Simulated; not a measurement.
All-electron atom: Th62+ in [Ar] 3d10.

All-electron calculation, non-relativistic Kohn-Sham, LDA (Slater exchange, Perdew-Wang correlation), spin-unpolarised, spherical densities, point nucleus; relativity is left out, which matters for an element this heavy. Program: a radial shooting solver on a logarithmic mesh with Libxc functionals.

Energy parts (eV):
total: -573585.38
kinetic: 573504.58
electron-nucleus: -1229000.90
Hartree: 89085.96
exchange-correlation: -7175.03

Orbitals (lengths in bohr, moments of r in powers of bohr; <r^-3> diverges for s and p1/2; r(90%) holds 90 % of the orbital's charge):
| orbital | occ. | eigenvalue (eV) | <r^-3> | <r^4> | r(90%) |
|---|---|---|---|---|---|
| 1s | 2 | -99698.14 | - | 3.585e-07 | 0.0299 |
| 2s | 2 | -20257.70 | - | 0.00005555 | 0.107 |
| 2p | 6 | -19730.45 | 26400 | 0.00003439 | 0.0954 |
| 3s | 2 | -7608.445 | - | 0.001610 | 0.248 |
| 3p | 6 | -7363.435 | 6291 | 0.001380 | 0.239 |
| 3d | 10 | -6917.226 | 1142 | 0.0008587 | 0.214 |

The highest occupied level is 3d at -6917.2 eV. The electron density at the nucleus is 5.222e+05 e/bohr^3. Summed over all electrons, <r^2> = 0.5118 bohr^2, which gives a Langevin (diamagnetic) susceptibility term of -0.405 x 10^-6 cm^3/mol.

Timing: the run behind this took 0.06 s of wall time on one thread (processor not recorded).
